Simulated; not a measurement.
Sn28+, 22 electrons, occupied as [Ar] 3d3.75 4s0.25 (fractional occupations, a model configuration). Calculated with a radial shooting solver on a logarithmic mesh with Libxc functionals: Dirac Kohn-Sham, XLYP, spin-unpolarised, spherical densities, point nucleus; open shells fill j = l - 1/2 first.

Unscreened Slater integrals over Kohn-Sham orbitals (eV). Large and small components are both included. Empty in this configuration: 3d5/2.

| integral | value |
|---|---|
| F0(4s1/2,4s1/2) | 38.598 |
| F0(4s1/2,3d3/2) | 48.556 |
| G2(4s1/2,3d3/2) | 4.5482 |
| F0(4s1/2,3p3/2) | 47.551 |
| G1(4s1/2,3p3/2) | 4.8591 |
| F0(4s1/2,3p1/2) | 47.822 |
| G1(4s1/2,3p1/2) | 4.8960 |
| F0(4s1/2,3d5/2) | 48.471 |
| G2(4s1/2,3d5/2) | 4.5691 |
| F0(3d3/2,3d3/2) | 88.365 |
| F2(3d3/2,3d3/2) | 45.140 |
| F0(3d3/2,3p3/2) | 81.730 |
| F2(3d3/2,3p3/2) | 39.190 |
| G1(3d3/2,3p3/2) | 42.118 |
| G3(3d3/2,3p3/2) | 27.964 |
| F0(3d3/2,3p1/2) | 83.131 |
| G1(3d3/2,3p1/2) | 44.398 |
| F0(3d3/2,3d5/2) | 87.926 |
| F2(3d3/2,3d5/2) | 44.988 |
| G2(3d3/2,3d5/2) | 44.659 |
| G4(3d3/2,3d5/2) | 28.789 |
| F0(3p3/2,3p3/2) | 77.772 |
| F2(3p3/2,3p3/2) | 39.144 |
| F0(3p3/2,3p1/2) | 78.899 |
| G2(3p3/2,3p1/2) | 39.408 |
| F0(3p3/2,3d5/2) | 81.396 |
| F2(3p3/2,3d5/2) | 39.232 |
| G1(3p3/2,3d5/2) | 42.417 |
| G3(3p3/2,3d5/2) | 28.165 |
| F0(3p1/2,3p1/2) | 80.098 |
| F0(3p1/2,3d5/2) | 82.778 |
| G3(3p1/2,3d5/2) | 29.234 |
| F0(3d5/2,3d5/2) | 87.496 |
| F2(3d5/2,3d5/2) | 44.847 |
| F4(3d5/2,3d5/2) | 28.915 |

The calculation behind this took 0.14 s on one thread (processor not recorded).
